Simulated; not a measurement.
The numbers below are computed, except where a source is named.
All-electron atom: the phosphorus ion P2+ in [Ne] 3s1 3p1 4p1 (not the ground configuration). Level of theory: Dirac Kohn-Sham, PBE, spin-unpolarised, spherical densities, finite nucleus; open shells fill j = l - 1/2 first; Fermi nuclear charge, rms radius 3.1889 fm (a radial shooting solver on a logarithmic mesh with Libxc functionals).

Normalised radial functions P(r) = r R(r) (large component), r in bohr:

r          1s1/2    3s1/2    3p3/2
0.004352  0.4679   0.0438   0.0007
0.005667  0.5964   0.0558   0.0011
0.007439  0.7610   0.0712   0.0019
0.009687  0.9566   0.0894   0.0031
0.01261   1.1903   0.1110   0.0051
0.01642   1.4616   0.1359   0.0085
0.02139   1.7643   0.1630   0.0138
0.02785   2.0829   0.1905   0.0224
0.03655   2.3979   0.2151   0.0361
0.0476    2.6465   0.2291   0.0565
0.06198   2.7826   0.2248   0.0863
0.0807    2.7483   0.1916   0.1280
0.1051    2.5040   0.1196   0.1827
0.1368    2.0566   0.0044   0.2482
0.1796    1.4600  -0.1505   0.3184
0.2339    0.8799  -0.3061   0.3720
0.3045    0.4255  -0.4148   0.3847
0.3965    0.1551  -0.4136   0.3263
0.5163    0.0393  -0.2566   0.1747
0.6723    0.0063   0.0503  -0.0682
0.8825    0.0005   0.4395  -0.3724
1.149     0.0000   0.7490  -0.6408
1.496     0.0000   0.8618  -0.7889
1.948     0.0000   0.7270  -0.7425
2.537     0.0000   0.4448  -0.5293
3.33      0.0000   0.1843  -0.2714
4.336     0.0000   0.0519  -0.1005
5.646     0.0000   0.0085  -0.0233
7.352     0.0000   0.0007  -0.0029
9.573     0.0000   0.0000  -0.0002
12.47     0.0000   0.0000  0.0000

1s1/2: eigenvalue -2117.6 eV, 0 radial nodes, <r> = 0.104 bohr, 90 % of the charge inside 0.185 bohr. 3s1/2: eigenvalue -39.590 eV, 2 radial nodes at r = 0.138, 0.648 bohr, <r> = 1.68 bohr, 90 % of the charge inside 2.49 bohr. 3p3/2 (empty): eigenvalue -29.362 eV, 1 radial node at r = 0.629 bohr, <r> = 1.86 bohr, 90 % of the charge inside 2.81 bohr.

Time and hardware: the run behind this took 0.1 s of wall time on one thread (processor not recorded).
